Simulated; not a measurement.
Ideal-gas functions of `[F][SnH][Br]` radical at 800 K and 1 bar, from a frequency run at PBE0-D4/def2-TZVP.

Molar mass 218.62 g/mol, point group C1 (symmetry number 1), electronic degeneracy 2, moments of inertia 55.442, 344.424, 395.207 u Å². Harmonic wavenumbers (cm⁻¹, unscaled): 123, 254, 465, 500, 607, 1742.

Use S(trans) = R[1.5 ln M + 2.5 ln T − 1.1517]; rotational temperatures θ = 24.2544 K / I; S(rot) = R[ln(√π/σ · √(T³/θAθBθC)) + 1.5]; for each mode x = 1.438777 ν̃/T, S = R[x/(eˣ − 1) − ln(1 − e⁻ˣ)] and H = RT x/(eˣ − 1); 1 cm⁻¹ = 0.0119627 kJ/mol; R = 8.31446 J/(mol·K).

Task: By hand: the entropy, in J/(mol·K).

Result: Translation 196.6. Rotation: θ = 0.4375, 0.0704, 0.0614 K, giving 126.7. Vibration, mode by mode: 20.87, 14.90, 10.04, 9.47, 7.99, 1.56, in all 64.8. Electronic 5.8. Sum 393.9 J/(mol·K).

Task: By hand: H − E and G − E in kJ/mol, counted from the electronic energy.

Result: Zero-point energy ½ × 3691 × 0.0119627 = 22.1; thermal vibration 24.2; translation, rotation and pV give 4 RT = 26.6. H − E = 72.9 kJ/mol, and G − E = 72.9 − 800 × 393.9/1000 = -242.2 kJ/mol.

Vibration gives 16 % of the entropy, 20.9 J/(mol·K) of it from the mode under 150 cm⁻¹: soft modes count most, and the harmonic formula is weakest for them. The sum counts one conformer and one mirror image; others add a mixing term.

Wall-clock times of runs on this molecule (4 atoms): PBE0-D4/def2-TZVP relaxation, 14 s; PBE0-D4/def2-TZVP vibrational analysis, 48 s. They ran on 4 threads of Intel Xeon Platinum 8259CL. The hosts were shared, so the times are rough. The program was a development build.
